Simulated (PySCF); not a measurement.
Species: Ti(OMe)4, C4H12O4Ti (singlet state).
SMILES: `C[O][Ti]([O]C)([O]C)[O]C`

Method used: PySCF, TDDFT wB97X-D/def2-SVPD, vertical, gas phase, core orbitals frozen in the response. Geometry: PBE0-D3(BJ)/def2-SVP; no solvent, vibrations or thermal averaging. Note that the optimisation stopped short of convergence; the values belong to its last geometry.

Computed states:

| state | E (eV) | f |
| --- | --- | --- |
| S1 | 5.39 | 0.0010 |
| S2 | 5.46 | 0.0031 |
| S3 | 5.71 | 0.0067 |
| S4 | 5.79 | 0.017 |
| S5 | 5.83 | 0.025 |
| S6 | 5.86 | 0.014 |
| S7 | 6.17 | 0.0009 |
| S8 | 6.21 | 0.0013 |
| S9 | 6.25 | 0.0056 |
| S10 | 6.29 | 0.0041 |
| S11 | 6.35 | 0.0020 |
| S12 | 6.39 | 0.011 |
| S13 | 6.43 | 0.0091 |
| S14 | 6.47 | 0.0076 |
| S15 | 6.50 | 0.0094 |

Each state is given a Gaussian of 0.4 eV full width at half maximum, with ε(max) = 2.175×10⁸ f / Δν̃ (Δν̃ the width in cm⁻¹). The width is an assumption, not a result. The curve ends short of the highest state used, and states not computed would add to its high-energy end.

(1) What does the envelope look like, and where are its maxima?

(2) Coming from long wavelengths, where does ε first pass 100 L mol⁻¹ cm⁻¹?

(3) On this curve, what absorbance would a 10⁻³ mol/L sample give at 222 nm over a 1 cm path?

## Answers

(1) 
(λ (nm), ε (L mol⁻¹ cm⁻¹)): (210.2, 3854), (211.9, 4154), (213.5, 4209), (215.2, 4016), (216.9, 3609), (218.6, 3071), (220.3, 2491), (222.0, 1943), (223.6, 1497), (225.3, 1116), (227.0, 827), (228.7, 615), (230.4, 460), (232.0, 353), (233.7, 266), (235.4, 198), (237.1, 146), (238.8, 105), (240.5, 73), (242.1, 51), (243.8, 34), (245.5, 21), (247.2, 13), (248.9, 8), (250.6, 5), (252.2, 3), (253.9, 2), (255.6, 1), (257.3, 0), (259.0, 0)

Maxima: 213 nm (5.82 eV), ε about 4200, made up of S4 (27%), S5 (40%) and S6 (22%) (ε in L mol⁻¹ cm⁻¹; maxima over ε = 5, shares over 10%).

(2) At about 239 nm (5.19 eV), 0.20 eV below S1.

(3) 222 nm is 5.585 eV, where ε is about 1900 L mol⁻¹ cm⁻¹, so A = ε c l ≈ 1.9 (Beer–Lambert, with the gas-phase spectrum and the assumed width).

The TDDFT wB97X-D/def2-SVPD run behind this (21 atoms in its input) took 1.7 min of wall time on 2 threads of Intel Xeon Platinum 8259CL, with a peak memory of 2 GiB. The host was shared, so the time is rough.
